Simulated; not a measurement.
Reactions of F2H2SSi (`F[SiH](F)S`).

Program: an electronic-structure code. Geometries: PBE0-D4/def2-TZVP. ΔE: electronic, gas phase. CCSD(T)/CBS adds triple-zeta CCSD(T) − MP2 to the extrapolated MP2 energy (def2 sets, frozen cores). This one scheme is used for every species, atoms too. Double bonds are as drawn, so ΔE can hold a change between cis and trans. DFT in def2-TZVPP. B3LYP here is the variant with VWN-RPA as its local correlation; programs differ in this. No spin–orbit coupling; open shells (•) take unrestricted orbitals. Spin–orbit coupling would lower the free atoms: a little for F, S, Si. One conformer a species, not always the lowest.

```tsv
reaction	B3LYP-D4 (eV)
`F[SiH](F)S` → `F[Si]F` + H₂S	2.01
`F[SiH](F)S` + `C=C[SiH2]S` → `C=C[SiH2]S[SiH](F)F` + H₂S	-0.14
`F[SiH](F)S` + `F[Si](F)(F)[AlH2]` → `F[SiH](F)[Si](F)(F)F` + `[AlH2][SH]`	-0.39
`F[SiH](F)S` → 2 F• + 2 H• + S• + Si•	22.63
`F[SiH](F)S` + `[SiH3]/C=C/[SiH3]` → `F[SiH](F)/C=C\[SiH3]` + `[SiH3]S`	0.05
`F[SiH](F)S` + CH₃SH → `CS[SiH](F)S` + H–F	0.86
```

Task: Give the CCSD(T)/CBS values in the same order. (Best estimate.)

Result: the program gave: 2.12, -0.11, -0.36, 23.04, 0.06, 0.83 eV.

Largest T1 diagnostic: 0.015, for `F[Si]F`.

Wall-clock times of runs on species here: PBE0-D4/def2-TZVP vibrational analysis (12 runs), 1.2 s to 3.6 min each. They ran on 2 to 4 threads of various AMD EPYC, Arm Neoverse and Intel Xeon processors (where recorded), plus one NVIDIA H100 GPU for one of the runs. Some shared hosts and GPUs; development build.
